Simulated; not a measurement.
All-electron atom: Ar V in [Ne] 3s2 3p2. All-electron calculation, scalar-relativistic Kohn-Sham, r2SCAN, spin-unpolarised, spherical densities, finite nucleus; meta-GGA in the generalised Kohn-Sham scheme; Fermi nuclear charge, rms radius 3.4274 fm. Program: a radial shooting solver on a logarithmic mesh with Libxc functionals.

X-ray form factor f0, the Fourier transform of the density (f0(0) = 14):

| sin(theta)/lambda (1/angstrom) | f0 (electrons) |
|---|---|
| 0.05 | 13.833 |
| 0.1 | 13.359 |
| 0.15 | 12.653 |
| 0.2 | 11.814 |
| 0.25 | 10.939 |
| 0.3 | 10.104 |
| 0.4 | 8.707 |
| 0.5 | 7.685 |
| 0.6 | 6.904 |
| 0.8 | 5.596 |
| 1 | 4.416 |
| 1.25 | 3.222 |
| 1.5 | 2.411 |
| 2 | 1.610 |

Timing: the calculation behind this needed 0.04 s of wall time on one thread (processor not recorded).
